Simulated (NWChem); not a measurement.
System: AlH₂OF₃; SMILES of its parts O.[F][Al]([F])[F]

```xyz
7

Al     0.1750    -0.0559    -0.1837
F      1.7906    -0.4233    -0.1562
F     -0.8991    -1.3062    -0.4367
F     -0.2661     1.4628    -0.7124
O     -0.3672     0.2512     1.6627
H     -0.7216     1.1480     1.7595
H     -1.0681    -0.3706     1.9101
```
Atoms are numbered in this order, from 1.

All runs use the structure optimised with PBE0/def2-SVP.

 Unshifted, non-relativistic core excitations; the lowest 4 roots alone, so stronger bands may lie above.

Task: List the first Al K-edge excitations from PBE/6-311G** (spherical d), restricted-window TDA (NWChem).

Result: 
```tsv
state	energy (eV)	dipole oscillator strength	leading excitation (squared amplitude)
S1	1505.4	0.0000	1s of atom 1 or its equivalents → LUMO (1.00)
S2	1507.3	0.0005	1s of atom 1 or its equivalents → LUMO+1 (1.00)
S3	1507.5	0.0000	1s of atom 1 or its equivalents → LUMO+2 (1.00)
S4	1508.4	0.0005	1s of atom 1 or its equivalents → LUMO+3 (1.00)
```
